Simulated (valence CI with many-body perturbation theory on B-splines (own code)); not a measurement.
# Sensitivity of CI+MBPT for Th49+

Computed by configuration interaction combined with many-body perturbation theory (CI+MBPT): five valence electrons over a frozen Dirac-Fock core [Kr], a basis of 6 s, 6 p, 5 d, 5 f, 1 g functions for each j, with the one-electron correlation potential Σ1, the two-electron term Σ2, the three-electron term Σ3, Breit, model QED; selected CI, second order for the rest, scaled by the run's own slope (own B-spline code, finite nucleus).

No measured spectrum was set against this ion. As an estimate, large intervals hold to a few tenths of a per cent, small ones and those within an open d or f shell to about a per cent. Only levels of the ground parity were solved; by the run's estimate the other parity begins above the list, which can be wrong where configurations are misplaced.

The reference run has the lowest level (4d3/2^4 4d5/2) J=5/2 and an ionisation energy of 2739.00 eV. Its largest variational space holds 9995 state functions.

Levels are named by their leading jj configuration (3d3/2^4 stands for four electrons in 3d with j = 3/2), which in mixed levels can hold well under half, so a name can repeat and another be missing. Letters in brackets count levels of one name in rising energy.

| Level | Reference (cm⁻¹) | Shift (cm⁻¹) |
| --- | --- | --- |
| (4d3/2^3 4d5/2^2) J=5/2 [a] | 354941 | +28 |
| (4d3/2^3 4d5/2^2) J=7/2 [a] | 402760 | +34 |
| (4d3/2^3 4d5/2^2) J=3/2 [a] | 409672 | +35 |
| (4d3/2^3 4d5/2^2) J=11/2 | 412913 | +42 |
| (4d3/2^3 4d5/2^2) J=9/2 | 432819 | +29 |
| (4d3/2^3 4d5/2^2) J=5/2 [b] | 447914 | +36 |
| (4d3/2^3 4d5/2^2) J=1/2 | 464332 | +38 |
| (4d3/2^3 4d5/2^2) J=7/2 [b] | 464694 | +40 |
| (4d3/2^3 4d5/2^2) J=3/2 [b] | 539000 | +57 |
| (4d3/2^2 4d5/2^3) J=5/2 [a] | 752497 | +39 |
| (4d3/2^2 4d5/2^3) J=7/2 [a] | 790254 | +41 |
| (4d3/2^2 4d5/2^3) J=11/2 | 796355 | +29 |

The ionisation energy moves by +0.39 eV.

**Question.** Which of these changes was made?
A. logarithmic knot step 0.27 → 0.8
B. logarithmic knot step 0.27 → 0.2
C. scale of Σ1 1 → 0.8
D. hole-hole ladder in Σ2 on → off

**Answer.** A. logarithmic knot step 0.27 → 0.8.

Timing: 5 timed runs behind this took 47 to 70 s of wall time each (median 60 s), on one thread of Arm Neoverse V1. The hosts were shared with other jobs.
